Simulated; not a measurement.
Two isomers of C3H9NSi: A = `C/N=C(\C)[SiH3]`, B = `CC(C)[Si]N`.

Calculated with an electronic-structure code (gas phase, PBE0-D4/def2-TZVP geometries, no zero-point term in ΔE). CBS: MP2 limit from def2 TZ/QZ plus the TZ coupled-cluster correction, frozen cores. DFT in def2-TZVPP. B3LYP here is the variant with VWN-RPA as its local correlation; programs differ in this. One conformer a species, not always the lowest.

Task: Which is lower in electronic energy at CCSD(T)/CBS, and by how much? (Best estimate.)

Result: the program gave: B, by 98.4 kJ/mol.

Task: Give E(B) − E(A) in kJ/mol with r2SCAN-D4, ωB97M-V, B3LYP-D4, HF/def2-TZVPP, CCSD/def2-TZVPP, PBE0-D4, MP2/def2-TZVPP. (An estimate is asked.)

Result: Computed: r2SCAN-D4 -86.6, ωB97M-V -104.2, B3LYP-D4 -89.0, HF/def2-TZVPP -71.5, CCSD/def2-TZVPP -96.2, PBE0-D4 -97.6, MP2/def2-TZVPP -98.5. None reverses the order clearly.

Largest T1 diagnostic: 0.012.

The D4 term adds −4.1 kJ/mol with B3LYP and −2.0 kJ/mol with PBE0; it sums over pairs of atoms, weighted by their polarisabilities, and B3LYP, whose exchange is more repulsive, gets the larger term. From PBE to PBE0 (25 % exact exchange), in def2-TZVPP and without D4, E(B) − E(A) moves by −5.0 kJ/mol.

Wall-clock times of runs on species here (14 atoms): PBE0-D4/def2-TZVPP single point (2 runs), 3.4 to 3.5 s each; CCSD(T)/def2-TZVPP single point (2 runs), 4.3 to 4.8 min each. They ran on 4 threads of Arm Neoverse V1 or Arm Neoverse V2. The hosts were shared, and the program was a development build.
